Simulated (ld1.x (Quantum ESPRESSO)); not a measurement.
# Building the PAW potential for Al (PBE, non-relativistic).

Al (Z = 13), PAW, made with ld1.x (Quantum ESPRESSO) 7.5 (PBE, non-relativistic). Core [Ne], reference 3s2 3p0 (charge +1). Waves: 3s (bound): rcut 1.45, rcutus 1.90 bohr; 3s channel at 1.35 Ry: rcut 1.45, rcutus 1.90 bohr; 3p (bound, empty): rcut 1.65, rcutus 2.10 bohr; 3p channel at -0.05 Ry: rcut 1.65, rcutus 2.10 bohr. Local part: all-electron potential smoothed inside 1.95 bohr (lloc = -1). Core correction: Bessel-smoothed model core, default radius (core density twice the valence density). Augmentation charge: BESSEL, radius 1.20 bohr.

(1) Does the generator finish with these settings?

Results:

(1) No. ld1.x (Quantum ESPRESSO) 7.5 stopped with "new_paw_hamiltonian: negative rho": the spherical valence density built from the smooth waves and the augmentation charge turned negative at some radius.

Run time: the calculation behind this lasted 0.59 s of wall time on one thread (processor not recorded).
